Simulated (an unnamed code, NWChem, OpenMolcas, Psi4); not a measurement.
**Computed against measured: dipole moment**

8 molecules with halogens; the dipole moment in D, computed less measured. Shapes, held fixed at every level: PBE0-D4/def2-TZVP. No vibrational averaging. Dipoles are compared by magnitude; molecules under 1 D, whose direction can flip, are left out. Programs: unnamed code, NWChem 7.3.0, OpenMolcas 26.06, Psi4 1.11. A level may come from different programs for different species; with the same settings they agree closely. Measured values: NIST CCCBDB.

Levels: A = HF/STO-3G; B = HF/def2-SVP; C = PBE-D4/def2-TZVPP; D = B3LYP/6-31G* (spherical functions).

```json
{"molecule": "CH2Br2 (dibromomethane)", "measured": "1.43", "A": "+0.14", "B": "+0.25", "C": "0.00", "D": "+0.21"}
{"molecule": "CH2F2 (difluoromethane)", "measured": "1.97", "A": "-0.70", "B": "+0.30", "C": "-0.25", "D": "-0.28"}
{"molecule": "CH3Cl (chloromethane)", "measured": "1.87", "A": "+0.39", "B": "+0.22", "C": "-0.05", "D": "+0.14"}
{"molecule": "SO2F2 (sulfuryl fluoride)", "measured": "1.12", "A": "+0.32", "B": "+0.01", "C": "-0.01", "D": "+0.06"}
{"molecule": "C2H3Cl (SMILES C=CCl)", "measured": "1.45", "A": "+0.61", "B": "+0.15", "C": "-0.19", "D": "+0.06"}
{"molecule": "C2HF3 (SMILES FC=C(F)F)", "measured": "1.40", "A": "-0.57", "B": "+0.16", "C": "-0.31", "D": "-0.29"}
{"molecule": "C2H3ClO (acetyl chloride)", "measured": "2.72", "A": "-0.09", "B": "+0.33", "C": "-0.05", "D": "+0.05"}
{"molecule": "C2H4F2 (1,1-difluoroethane)", "measured": "2.27", "A": "-0.77", "B": "+0.25", "C": "-0.22", "D": "-0.33"}
```

(1) Sum up the errors.

Answers

(1) 
```csv
level,kind,mean error,mean absolute error,worst case
HF/STO-3G,Hartree–Fock,-0.084,0.449,C2H4F2
HF/def2-SVP,Hartree–Fock,+0.209,0.209,C2H3ClO
PBE-D4/def2-TZVPP,GGA,-0.135,0.135,C2HF3
B3LYP/6-31G* (spherical functions),global hybrid,-0.048,0.177,C2H4F2
```

On this set PBE-D4/def2-TZVPP has the smallest mean absolute error and HF/STO-3G the largest. HF/def2-SVP is too high in 8 of 8; PBE-D4/def2-TZVPP is too low in 7 of 8. The levels differ in basis as well as in method. The tabulated value of C2HF3 is in doubt (older tables, estimates, or at odds with other calculations) and kept here. Over the 7 molecules whose values aren't doubted the mean absolute errors are A 0.431; B 0.216; C 0.110; D 0.161. Relativity is left out for Br. The set is small.

Timing: 118 timed runs behind this, on 1 to 4 threads of various AMD EPYC, Arm Neoverse and Intel Xeon processors (where recorded). Among them: PBE-D4/def2-TZVPP single point in the unnamed code (8 runs, 5 to 8 atoms), 0.5 to 2.3 s each on 2 to 4 threads; PBE0-D4/def2-TZVP vibrational analysis in the unnamed code (8 runs, 5 to 8 atoms), 7 to 87 s each on 2 to 4 threads. Each time covers all that its run computed. Some hosts were shared with other jobs. The unnamed code was a development build.
